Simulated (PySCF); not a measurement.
**C₆ coefficients of unlike pairs at UHF**

Calculated with PySCF 2.14 from the dipole response of each species, C₆(A,B) = (3/π) ∫ α_A(iu) α_B(iu) du, in atomic units, from isotropic polarisabilities. For ions this is the dispersion term alone; charge-induced terms of lower order in 1/R come first.

```csv
species,configuration,basis,relativity,α (bohr³),C₆ (like pair)
Ra²⁺,[Rn] (1S),"aug-cc-pwCVTZ-X2C with one added diffuse shell each of s, p, d, f type (13s12p10d6f)",spin-free X2C,13.34,117.0
Br²⁺,[Ar] 3d10 4s2 4p3 (4S),"aug-cc-pVQZ-PP with one added diffuse shell each of s, p, d, f, g type with ECP10MDF (8s7p6d4f3g)",core potential,8.393,40.13
Zn²⁺,[Ar] 3d10 (1S),aug-cc-pwCVTZ-PP with ECP10MDF (8s8p7d4f3g),core potential,2.149,5.511
Ag³⁺,[Kr] 4d8 (3F),"x2c-QZVPPall with one added diffuse shell each of s, p, d, f, g type (14s9p8d5f3g)",spin-free X2C,3.777,16.97
```

Q: Estimate C₆ for Ag³⁺ with Zn²⁺.

A: The integral gives 9.636. The combination rule 2 C_A C_B / (C_A α_B/α_A + C_B α_A/α_B) gives 9.672 and the geometric mean 9.672.

No spin-orbit coupling is included.

The other pairs:

| pair | C₆ |
| --- | --- |
| Br²⁺, Ra²⁺ | 68.27 |
| Ag³⁺, Br²⁺ | 24.42 |
| Zn²⁺, Ra²⁺ | 24.09 |
| Ag³⁺, Ra²⁺ | 42.88 |
| Zn²⁺, Br²⁺ | 13.67 |
